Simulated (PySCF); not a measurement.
Geometry (Å), atoms numbered from 1 in this order:
```xyz
7

Zr    0.161   -0.090   -1.105
N    -0.139   -0.008    0.887
C    -0.274    0.091    2.084
S    -0.442    0.220    3.634
Cl    2.455   -0.083   -1.515
Cl   -0.835    1.773   -2.074
Cl   -0.834   -2.005   -1.979
```

- GIAO B3LYP/pcSseg-1 (def2-TZVP on Zr) shieldings
- geometry from PBE0-D3(BJ)/def2-SVP
- code: PySCF
- scalar relativity only through the core potential, averaged over atoms made equivalent by symmetry, fast rotation or ring inversion, single conformer, no solvent model

References, each an isolated molecule treated in the same way: TMS for 13C; 15N against NH3; 33S vs CS2; 35Cl vs HCl.

```tsv
atoms	nucleus	count	δ (ppm)
Cl5/Cl6/Cl7	35Cl	3	601
C3	13C	1	?
S4	33S	1	?
N2	15N	1	248.4
```

Problem. Fill in the missing shifts.

Solution. 
- C3: 152.9 ppm, carbon bonded to N, S
- S4: -212 ppm, sulfur bonded to C

Zr is described by an effective core potential, so it has no shielding of its own here; spin–orbit effects on the atoms bonded to it, which can be large, are absent, and the values of these neighbours are rough. Shifts are as computed, not scaled to solution data. Of 1211 compounds with measured shifts, 218 miss one by over three times the rms of a fit or turn the order of signals round; such compounds aren't used in these exercises. Experimental scales use liquid or dissolved standards, which lie at an offset from isolated NH3 (liquid NH3: subtract about 20 ppm). Unscaled 15N shifts of sp2 nitrogen come out 20 to 40 ppm too high even then.

Time and hardware: the B3LYP/pcSseg-1 Zr:def2-TZVP NMR shielding run behind this (7 atoms in its input) took 23 s (wall time) on one thread of AMD EPYC 7B13, with a peak memory of 1 GiB. The host was shared with other jobs.
